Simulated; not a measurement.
The numbers below are computed, except where a source is named.
Task: The mean radii <r> (bohr) of the occupied orbitals of an atom or ion are listed with their occupations. Level of theory: Dirac Kohn-Sham, SOGGA, spin-unpolarised, spherical densities, point nucleus (a radial shooting solver on a logarithmic mesh with Libxc functionals).

| orbital | occ. | <r> |
|---|---|---|
| 1s1/2 | 2 | 0.01237 |
| 2s1/2 | 2 | 0.05107 |
| 2p1/2 | 2 | 0.04099 |
| 2p3/2 | 4 | 0.05209 |
| 3s1/2 | 2 | 0.1335 |
| 3p1/2 | 2 | 0.1249 |
| 3p3/2 | 4 | 0.1448 |
| 3d3/2 | 4 | 0.1244 |
| 3d5/2 | 6 | 0.1301 |
| 4s1/2 | 2 | 0.2884 |
| 4p1/2 | 2 | 0.2858 |
| 4p3/2 | 4 | 0.3241 |
| 4d3/2 | 4 | 0.3183 |
| 4d5/2 | 6 | 0.3294 |
| 4f5/2 | 6 | 0.3132 |
| 4f7/2 | 8 | 0.3185 |
| 5s1/2 | 2 | 0.5894 |
| 5p1/2 | 2 | 0.6088 |
| 5p3/2 | 4 | 0.6898 |
| 5d3/2 | 4 | 0.7582 |
| 5d5/2 | 6 | 0.7862 |
| 6s1/2 | 2 | 1.299 |
| 6p1/2 | 1.66667 | 1.445 |
| 6p3/2 | 3.33333 | 1.701 |
| 5f5/2 | 4.28571 | 1.145 |
| 5f7/2 | 5.71429 | 1.183 |
| 6d3/2 | 0.4 | 2.505 |
| 6d5/2 | 0.6 | 2.634 |

Name the element and its charge. Open shells, if any, are shared by 2j + 1.

Result: Z = 98, californium, charge +2: Cf2+ in [Hg] 5f10 6p5 6d1. The 1s radius gives Z: for a bare nucleus <r> = (2 gamma + 1)/(2Z) with gamma = sqrt(1 - (Z/c)^2), 0.01223 bohr for Z = 98, and screening makes it slightly larger (0.01237 here). The occupations add up to 96, and the charge is Z minus that.

Cost: the run behind this needed 0.19 s (wall time) on one thread (processor not recorded).
